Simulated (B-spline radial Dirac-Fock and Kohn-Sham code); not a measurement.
## Total and shell-resolved photoionisation of Ac

System: neutral actinium in the configuration [Rn] 6d1 7s2.

Level of theory: a relativistic central-field model (Hartree-Slater potential of the initial state, Latter tail, multipole expansion of the photon field, Dirac-Fock thresholds); a B-spline atomic structure program.

Computed thresholds (eV): K 106758.9, L1 19859.5, L2 19089.3, L3 15877.5, M1 5016.6, M2 4670.0, M3 3929.8, M4 3378.9, M5 3228.4, N1 1283.4, N2 1128.4, N3 937.2, N4 688.1, N5 652.6, N6 323.9, N7 315.3, O1 286.0, O2 225.5, O3 183.0, O4 91.63, O5 85.42, P1 48.07, P2 29.22, P3 22.20, P4 4.39, P5 4.20, Q1 4.93.

```tsv
photon energy (eV)	total (b)	K (%)	L (%)	M (%)	N (%)	O (%)	P (%)	Q (%)	tabulated (b)
40.3	6.518e+06	–	–	–	–	–	99.6	0.4	–
62.7	1.773e+06	–	–	–	–	–	99.2	0.8	–
65.1	1.586e+06	–	–	–	–	–	99.1	0.9	–
91.9	7.400e+06	–	–	–	–	91.5	8.4	0.1	–
191	1.056e+06	–	–	–	–	86.2	13.5	0.4	–
237	800000	–	–	–	–	86.7	12.9	0.4	–
304	616600	–	–	–	–	87.7	11.9	0.4	–
368	1.474e+06	–	–	–	63.6	32.4	3.9	0.1	–
384	2.144e+06	–	–	–	75.6	21.7	2.5	0.1	–
403	2.972e+06	–	–	–	83.0	15.3	1.7	0.1	–
474	4.555e+06	–	–	–	90.0	9.0	0.9	0.0	–
515	4.631e+06	–	–	–	90.7	8.4	0.8	0.0	–
574	4.344e+06	–	–	–	91.0	8.3	0.8	0.0	–
653	3.749e+06	–	–	–	90.7	8.6	0.7	0.0	–
3890	490000	–	–	70.6	25.0	4.0	0.4	0.0	–
4520	394000	–	–	74.4	21.7	3.6	0.3	0.0	392200
6090	210400	–	–	76.6	19.5	3.5	0.4	0.0	208900
6550	175700	–	–	76.6	19.5	3.6	0.4	0.0	174300
15000	21310	–	–	75.9	19.5	4.1	0.5	0.0	21230
27500	17200	–	74.8	19.0	4.9	1.1	0.2	0.0	17210
82900	907.2	–	75.6	18.3	4.8	1.1	0.2	0.0	908.5
91500	693.8	–	75.6	18.2	4.8	1.1	0.2	0.0	694.6
93400	656.0	–	75.6	18.2	4.8	1.1	0.2	0.0	656.8
154000	774.4	78.3	16.5	3.9	1.0	0.2	0.0	0.0	781.9
```

Tabulated values: Elam, Ravel and Sieber (2002) photoabsorption table (xraylib 4.2).

Run: 8.9 s of CPU time on 1 thread of AMD EPYC 7R43 64-Core Processor (shared host), peak memory 0.51 GiB.
